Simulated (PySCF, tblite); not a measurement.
Isomers of C7H13FO. Calculated harmonic vibrations of the isolated species, GFN2-xTB (tblite), most abundant isotopes, no scaling. The method is semi-empirical: single wavenumbers can be off by several per cent or more. One conformer each.

Electronic energies: PBE0/pcSseg-1 single points on the GFN2-xTB geometries (PySCF, gas phase).

```csv
SMILES,"electronic energy, lowest = 0 (kJ/mol)"
COC/C(C)=C\CCF,187.4
CCOCC[C@@H]1C[C@H]1F,190.0
COC/C(C)=C/[C@H](C)F,169.4
CC(C)C(C)(C)C(=O)F,0.0
```

Question: How do GFN2-xTB zero-point energies change the relative energies?

Answer: 
```
              SMILES  ZPE (kJ/mol)  of it from modes above 1550 cm⁻¹  electronic (kJ/mol)  with ZPE, lowest = 0 (kJ/mol)  lowest mode (cm⁻¹)  rings
  CC(C)C(C)(C)C(=O)F         492.7                             247.3                  0.0                            0.0                  34      0
COC/C(C)=C/[C@H](C)F         485.7                             242.2                169.4                          162.4                  39      0
      COC/C(C)=C\CCF         487.4                             240.8                187.4                          182.0                  4i      0
CCOCC[C@@H]1C[C@H]1F         491.6                             232.3                190.0                          188.8                  32      1
```

The zero-point energies span 7.0 kJ/mol, from `COC/C(C)=C/[C@H](C)F` to `CC(C)C(C)(C)C(=O)F`. Slightly imaginary modes are left out of the zero-point energy: `COC/C(C)=C\CCF` 4.3i cm⁻¹. The order is unchanged.

Question: And how do the electronic energies of GFN2-xTB itself compare?

Answer: `CC(C)C(C)(C)C(=O)F` 0.0; `COC/C(C)=C/[C@H](C)F` 115.5; `COC/C(C)=C\CCF` 124.2; `CCOCC[C@@H]1C[C@H]1F` 112.7 kJ/mol, lowest = 0. Against the energies above, taken from the same isomer `CC(C)C(C)(C)C(=O)F`, the largest difference is 77.3 kJ/mol.

Question: What do entropy and thermal enthalpy add at 298.15 K and 1 bar (rigid rotor, harmonic oscillator, one conformer each)?

Answer: 
| SMILES | point group | symmetry number | S (J/(mol K)) | H − H(0) (kJ/mol) | ZPE + H − H(0) − TS (kJ/mol) |
| --- | --- | --- | --- | --- | --- |
| CC(C)C(C)(C)C(=O)F | C1 | 1 | 428.3 | 31.75 | 396.8 |
| COC/C(C)=C/[C@H](C)F | C1 | 1 | 451.9 | 33.18 | 384.1 |
| CCOCC[C@@H]1C[C@H]1F | C1 | 1 | 432.4 | 30.21 | 392.9 |

Not tabulated: `COC/C(C)=C\CCF` (lowest mode only 4i cm⁻¹).

Wall-clock times with 22 atoms in the input, where recorded: PBE0/pcSseg-1 NMR shielding in PySCF (4 runs), 37 s to 2.4 min each. They ran on one thread of AMD EPYC 7B13 or Arm Neoverse N1 (where recorded). The times give a sense of scale. Some hosts were shared with other jobs.
